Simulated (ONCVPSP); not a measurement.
**Ho ONCV: all-electron and pseudo phase curves**

* Element: Ho (Z = 67)
* Generator: ONCVPSP 4.0.1
* Type: optimised norm-conserving Vanderbilt (ONCV)
* Functional: PBEsol
* Relativity: scalar-relativistic
* Frozen core: [Kr] 4d10
* Valence charge: 21
* Reference configuration: 4f11 5s2 5p6 5d1 6s1
* Partial waves: 5s+6s: rc 1.85 bohr, ncon 3, nbas 7, qcut 5.5 1/bohr, 2 projectors; 5p: rc 2.30 bohr, ncon 4, nbas 8, qcut 7.3 1/bohr, 2 projectors, debl 1.6 Ha; 5d: rc 3.45 bohr, ncon 4, nbas 9, qcut 4.3 1/bohr, 1 projector; 4f: rc 0.90 bohr, ncon 4, nbas 8, qcut 17.5 1/bohr, 2 projectors, debl 3.5 Ha
* Local potential: polynomial inside 0.70 bohr (lpopt 5, dvloc0 0 Ha)
* Core correction: Teter function, fcfact 2.25, rcfact 1.4

The phase is arctan(r·R′/R) of the radial function R(r), unwrapped; energies in Ha, scanned from -3 to 5 Ha. A pole is an energy at which the radial function vanishes at the test radius. The pseudo phase is shifted by a multiple of π to meet the all-electron one at the reference energy, and phase errors are pseudo minus all-electron; the curves can meet again beyond the range given. Levels narrower than the energy grid can be missing from the lists of poles. Where the grid stepped over a known ghost or core level, its pole and its step of π were put in at the level’s energy.

Question: For each channel, where are the poles, and over which energies does the pseudopotential scatter like the atom?

Answer:

```csv
channel,radius (bohr),reference energy (Ha),"poles, all-electron","poles, pseudo",unbroken range about the reference energy with phases within 0.05 rad,phase error 1 Ha above the reference energy (rad)
s,1.88,-0.13,-1.28,"-1.28, 4.91",below 4.5,-0.001
p,2.33,-0.93,"-0.64, 3.92","-0.64, 3.89",the whole range,-0.000
d,3.50,-0.03,"0.19, 1.88, 4.70","-0.42, 0.19, 2.14",-0.4 to 0.5,+0.168
f,0.91,-0.09,2.44,2.44,the whole range,+0.000
```

Note: ghosts flagged at negative energy: s at -541.0 eV, p at -190.1 eV, d at -11.6 eV; no localised positive-energy state flagged. A true bound ghost makes a file unfit for plane-wave use.

Phases in the d channel:

```csv
E (Ha),all-electron,pseudo
-2.98,1.438,4.580
-2.54,1.425,4.567
-2.10,1.408,4.550
-1.66,1.384,4.526
-1.22,1.345,4.486
-0.78,1.267,4.408
-0.34,0.972,0.982
0.10,-1.433,-1.431
0.54,-2.030,-1.978
0.98,-4.228,-4.070
1.42,-4.596,-4.551
1.86,-4.709,-4.667
2.30,-4.802,-4.736
2.74,-5.011,-4.807
3.18,-7.178,-4.941
3.62,-7.694,-5.930
4.06,-7.788,-7.570
4.50,-7.836,-7.736
4.94,-7.875,-7.798
```

The ONCVPSP run behind this took 9.6 s on one thread (processor not recorded).
